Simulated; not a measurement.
Reactions of `[O]=[Nb]([OH])([F])[Cl]`.

Gas-phase electronic energies from the program, PBE0-D4/def2-TZVP geometries. CBS: MP2 limit from def2 TZ/QZ plus the TZ coupled-cluster correction, frozen cores. This one scheme is used for every species. DFT in def2-TZVPP. Elements past krypton have def2 core potentials. For In, Nb, Se outer-core shells are correlated without core-valence functions, which leaves a few kJ/mol of doubt a bond. Scalar relativity is left out up to krypton. One conformer a species, not always the lowest.

| reaction | CCSD(T)/CBS(def2) (kJ/mol) |
| --- | --- |
| `[O]=[Nb]([OH])([F])[Cl]` + `BC(B)(C)O` → `[O]=[Nb]([OH])([OH])[Cl]` + `BC(B)(C)F` | 29 |
| `[O]=[Nb]([OH])([F])[Cl]` + `NB(F)F` → `[NH2][Nb](=[O])([OH])[Cl]` + boron trifluoride | ? |
| `[O]=[Nb]([OH])([F])[Cl]` + `C[CH2][Al]([Cl])[Cl]` → `[O]=[Nb]([F])([Cl])[Cl]` + `C[CH2][Al]([OH])[Cl]` | ? |
| `[O]=[Nb]([OH])([F])[Cl]` + `[F][In]([Cl])[SeH]` → `[O]=[Nb]([OH])([F])[F]` + `[Cl][In]([Cl])[SeH]` | -63 |
| `[O]=[Nb]([OH])([F])[Cl]` + `[CH3][AlH][OH]` → `[O]=[Nb]([OH])([OH])[F]` + `[CH3][AlH][Cl]` | -4 |
| `[O]=[Nb]([OH])([F])[Cl]` + `NB(O)O` → `[NH2][Nb](=[O])([OH])[F]` + `OB(O)Cl` | 73 |

Fill in the missing values. (Estimate.)

The program gave: `[O]=[Nb]([OH])([F])[Cl]` + `NB(F)F` → `[NH2][Nb](=[O])([OH])[Cl]` + boron trifluoride: +52.0 kJ/mol; `[O]=[Nb]([OH])([F])[Cl]` + `C[CH2][Al]([Cl])[Cl]` → `[O]=[Nb]([F])([Cl])[Cl]` + `C[CH2][Al]([OH])[Cl]`: +8.6 kJ/mol.

Largest T1 diagnostic: 0.022, for `[O]=[Nb]([OH])([OH])[F]`.

Wall times of runs on species here (4 to 13 atoms): PBE0-D4/def2-TZVPP single point (19 runs), 0.35 to 10 s each on 2 to 4 threads; CCSD(T)/def2-TZVPP single point (19 runs), 2.2 s to 6.5 min each on 2 to 4 threads, plus one NVIDIA H100 GPU for 2 of the runs. They ran on various AMD EPYC, Arm Neoverse and Intel Xeon processors (where recorded). Some hosts and some GPUs were shared, and the program was a development build.
